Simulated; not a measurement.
Series: Si29H36 with surface Si-H replaced by Si-NH2. Isolated molecules, 0 K electronic values unless said otherwise. Each species was relaxed from one start; no search for lower structures was made at this level.

All values below come from PBE0-D3(BJ)/def2-SVP // PBE-D3(BJ)/def2-SVP.

| species | HOMO–LUMO gap (eV) | HOMO (eV) |
|---|---|---|
| 0 of 12 monohydride sites (Si29H36 nanodot) | ___ | -7.17 |
| 1 of 12 monohydride sites (Si29H35(NH2)1 nanodot, groups spread as far apart as possible) | 4.98 | -6.75 |
| 2 of 12 monohydride sites (Si29H34(NH2)2 nanodot, groups spread as far apart as possible) | 4.87 | ___ |
| 4 of 12 monohydride sites (Si29H32(NH2)4 nanodot, groups spread as far apart as possible) | 4.88 | -6.54 |
| 6 of 12 monohydride sites (Si29H30(NH2)6 nanodot, groups spread as far apart as possible) | 4.62 | -6.24 |
| 9 of 12 monohydride sites (Si29H27(NH2)9 nanodot, groups spread as far apart as possible) | 4.48 | ___ |

**Question.** What belongs in the gaps?

**Answer.** 
- 0 of 12 monohydride sites (Si29H36 nanodot), HOMO–LUMO gap (eV): 5.35
- 2 of 12 monohydride sites (Si29H34(NH2)2 nanodot, groups spread as far apart as possible), HOMO (eV): -6.62
- 9 of 12 monohydride sites (Si29H27(NH2)9 nanodot, groups spread as far apart as possible), HOMO (eV): -6.06
